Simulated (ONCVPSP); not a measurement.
## Building the ONCV potential for astatine (PBE, scalar-relativistic).

```
Element                 : At
Generator               : ONCVPSP 4.0.1
Type                    : optimised norm-conserving Vanderbilt (ONCV)
Functional              : PBE
Relativity              : scalar-relativistic
Frozen core             : [Xe] 4f14 5d10
Valence charge          : 7
Reference configuration : 6s2 6p3 (charge +2)
Partial waves           : 6s: rc 1.45 bohr, ncon 3, nbas 7, qcut 4.1 1/bohr, 2 projectors, debl 2 Ha; 6p: rc 2.15 bohr, ncon 5, nbas 9, qcut 4.1 1/bohr, 2 projectors, debl 3.8 Ha
Local potential         : polynomial inside 1.05 bohr (lpopt 5, dvloc0 3 Ha)
Core correction         : none
```

All-electron outer shells of the reference configuration (PBE, scalar-relativistic, ld1.x):

| shell | level (eV) | outermost node (bohr) | outermost maximum (bohr) |
| --- | --- | --- | --- |
| 5p | -135.97 | 0.46 | 0.82 |
| 5d | -58.65 | 0.49 | 0.97 |
| 6s | -37.24 | 0.93 | 1.68 |
| 6p | -23.07 | 1.07 | 2.08 |

Q: Is a potential produced?

A: No. ONCVPSP 4.0.1 stopped with "ERROR pspot: first pseudo wave function has node, program will stop": the optimised pseudo-wave of the first projector has a node, so the radial equation cannot be inverted for a potential. It happened in the s channel.

The ONCVPSP run behind this lasted 0.21 s of wall time on one thread (processor not recorded).
